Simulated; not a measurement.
Born–Oppenheimer molecular dynamics of ClH₅N₂Si (9 atoms, charge 0, multiplicity 1). It starts from a relaxed structure.

Level of theory: RKS B3LYP-D4/def2-SVP.

| Quantity | Value |
| --- | --- |
| ensemble | NVT, Nosé–Hoover chain |
| time step | 0.5 fs |
| steps asked | 100 |
| set temperature | 1500 K |
| thermostat | time constant 100 fs, chain length 3 (defaults) |
| seed | 831900 |

First frame:

```xyz
9
Properties=species:S:1:pos:R:3
Si 0.080 0.076 0.059
N 0.099 -0.199 1.753
H -0.694 -0.618 2.225
H 0.656 0.386 2.368
N 1.706 0.103 -0.480
H 2.338 -0.654 -0.237
H 1.940 0.512 -1.380
H -0.540 1.320 -0.470
Cl -1.128 -1.473 -0.685
```

Task: What does the run give?

Result: All steps were run.

```json
{
  "steps done": "100",
  "time covered": "50 fs",
  "mean temperature over the second half": "801 K",
  "spread of the potential energy over the second half": "21.7 meV per atom",
  "mean potential energy of the second half above the start": "76.7 meV per atom"
}
```

The conserved energy stayed within 1.9 meV per atom of its start (net change 1.2 meV per atom), so the integration is sound. The mean temperature of the second half is 47 % below the set value. A run of 0.05 ps of so small a system gives no equilibrium averages.

Task: What happens to the structure?

Result: The same pairs are bonded in the first frame and the last. Pairs count as bonded within 1.25 times the sum of covalent radii (0.12 Å more for H–H). This is one draw of velocities; another would differ in detail.

Task: How do temperature and energy run in time?

Result: 
```json
{"time (fs)": "0.0", "T (K)": "1500", "potential energy less start (eV)": "0.000", "conserved less start (meV/atom)": "0.00"}
{"time (fs)": "1.5", "T (K)": "1087", "potential energy less start (eV)": "0.387", "conserved less start (meV/atom)": "1.50"}
{"time (fs)": "3.0", "T (K)": "1181", "potential energy less start (eV)": "0.292", "conserved less start (meV/atom)": "0.36"}
{"time (fs)": "4.5", "T (K)": "1057", "potential energy less start (eV)": "0.407", "conserved less start (meV/atom)": "0.60"}
{"time (fs)": "6.0", "T (K)": "551", "potential energy less start (eV)": "0.871", "conserved less start (meV/atom)": "1.24"}
{"time (fs)": "7.5", "T (K)": "448", "potential energy less start (eV)": "0.964", "conserved less start (meV/atom)": "1.21"}
{"time (fs)": "9.0", "T (K)": "715", "potential energy less start (eV)": "0.717", "conserved less start (meV/atom)": "0.60"}
{"time (fs)": "10.5", "T (K)": "592", "potential energy less start (eV)": "0.826", "conserved less start (meV/atom)": "0.29"}
{"time (fs)": "12.0", "T (K)": "216", "potential energy less start (eV)": "1.180", "conserved less start (meV/atom)": "1.80"}
{"time (fs)": "13.5", "T (K)": "726", "potential energy less start (eV)": "0.705", "conserved less start (meV/atom)": "0.11"}
{"time (fs)": "15.0", "T (K)": "684", "potential energy less start (eV)": "0.751", "conserved less start (meV/atom)": "0.83"}
{"time (fs)": "16.5", "T (K)": "492", "potential energy less start (eV)": "0.929", "conserved less start (meV/atom)": "1.27"}
{"time (fs)": "18.0", "T (K)": "743", "potential energy less start (eV)": "0.702", "conserved less start (meV/atom)": "1.08"}
{"time (fs)": "19.5", "T (K)": "1161", "potential energy less start (eV)": "0.320", "conserved less start (meV/atom)": "0.29"}
{"time (fs)": "21.0", "T (K)": "929", "potential energy less start (eV)": "0.538", "conserved less start (meV/atom)": "0.93"}
{"time (fs)": "22.5", "T (K)": "930", "potential energy less start (eV)": "0.539", "conserved less start (meV/atom)": "0.86"}
{"time (fs)": "24.0", "T (K)": "1106", "potential energy less start (eV)": "0.378", "conserved less start (meV/atom)": "0.31"}
{"time (fs)": "25.5", "T (K)": "666", "potential energy less start (eV)": "0.787", "conserved less start (meV/atom)": "1.21"}
{"time (fs)": "27.0", "T (K)": "563", "potential energy less start (eV)": "0.883", "conserved less start (meV/atom)": "1.31"}
{"time (fs)": "28.5", "T (K)": "952", "potential energy less start (eV)": "0.528", "conserved less start (meV/atom)": "0.66"}
{"time (fs)": "30.0", "T (K)": "1001", "potential energy less start (eV)": "0.482", "conserved less start (meV/atom)": "0.05"}
{"time (fs)": "31.5", "T (K)": "564", "potential energy less start (eV)": "0.896", "conserved less start (meV/atom)": "1.81"}
{"time (fs)": "33.0", "T (K)": "930", "potential energy less start (eV)": "0.552", "conserved less start (meV/atom)": "0.04"}
{"time (fs)": "34.5", "T (K)": "716", "potential energy less start (eV)": "0.758", "conserved less start (meV/atom)": "0.99"}
{"time (fs)": "36.0", "T (K)": "533", "potential energy less start (eV)": "0.930", "conserved less start (meV/atom)": "1.35"}
{"time (fs)": "37.5", "T (K)": "886", "potential energy less start (eV)": "0.610", "conserved less start (meV/atom)": "0.98"}
{"time (fs)": "39.0", "T (K)": "1265", "potential energy less start (eV)": "0.265", "conserved less start (meV/atom)": "0.13"}
{"time (fs)": "40.5", "T (K)": "925", "potential energy less start (eV)": "0.591", "conserved less start (meV/atom)": "1.43"}
{"time (fs)": "42.0", "T (K)": "1037", "potential energy less start (eV)": "0.485", "conserved less start (meV/atom)": "0.41"}
{"time (fs)": "43.5", "T (K)": "965", "potential energy less start (eV)": "0.558", "conserved less start (meV/atom)": "0.69"}
{"time (fs)": "45.0", "T (K)": "570", "potential energy less start (eV)": "0.925", "conserved less start (meV/atom)": "1.25"}
{"time (fs)": "46.5", "T (K)": "546", "potential energy less start (eV)": "0.950", "conserved less start (meV/atom)": "1.20"}
{"time (fs)": "48.0", "T (K)": "824", "potential energy less start (eV)": "0.697", "conserved less start (meV/atom)": "0.57"}
{"time (fs)": "49.5", "T (K)": "670", "potential energy less start (eV)": "0.842", "conserved less start (meV/atom)": "0.53"}
```

The run took 5.6 min on 1 thread of Arm Neoverse V1, on a shared host, peak memory 0.17 GiB.
